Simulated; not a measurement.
`C[SiH](C)[AlH][OH]` + NH₃ → `C[SiH](C)[AlH][NH2]` + H₂O  (ligand exchange at the Al–O bond)

Program: an electronic-structure code. Geometries: PBE0-D4/def2-TZVP. ΔE: electronic, gas phase. CCSD(T)/CBS adds triple-zeta CCSD(T) − MP2 to the extrapolated MP2 energy (def2 sets, frozen cores). This one scheme is used for every species. DFT in def2-TZVPP. One conformer a species, not always the lowest.

| level | ΔE (kJ/mol) |
| --- | --- |
| PBE-D4 | 40.2 |
| r2SCAN-D4 | 43.5 |
| PBE0-D4 | 40.1 |
| ωB97X-V | 43.9 |
| B2PLYP | 45.9 |
| SCS-MP2/def2-TZVPP | 44.4 |
| MP2/def2-QZVPP | 41.9 |
| SCS-MP2/def2-QZVPP | 43.4 |

Task: What does CCSD(T)/CBS give? (An estimate is asked.)

Result: the program gave: +40.6 kJ/mol. The listed levels differ from it by -0.4, 2.9, -0.5, 3.3, 5.3, 3.8, 1.3, 2.8 kJ/mol.

Largest T1 diagnostic among the species: 0.012.

In def2-TZVPP, CCSD(T) changes the Hartree–Fock value by −6.5 kJ/mol (the triples alone add −0.9 kJ/mol) and MP2 changes it by −5.9 kJ/mol.

CCSD(T)/CBS has its own doubt, a few kJ/mol and more with outer-core shells, so smaller differences from it don't rank the levels.

Wall-clock times of runs on species here (3 to 15 atoms): PBE0-D4/def2-TZVPP single point (4 runs), 0.2 to 4.7 s each; CCSD(T)/def2-TZVPP single point (4 runs), 0.3 s to 21 min each. They ran on 2 to 4 threads of various AMD EPYC, Arm Neoverse and Intel Xeon processors (where recorded). Some hosts were shared, so the times are rough. The program was a development build.
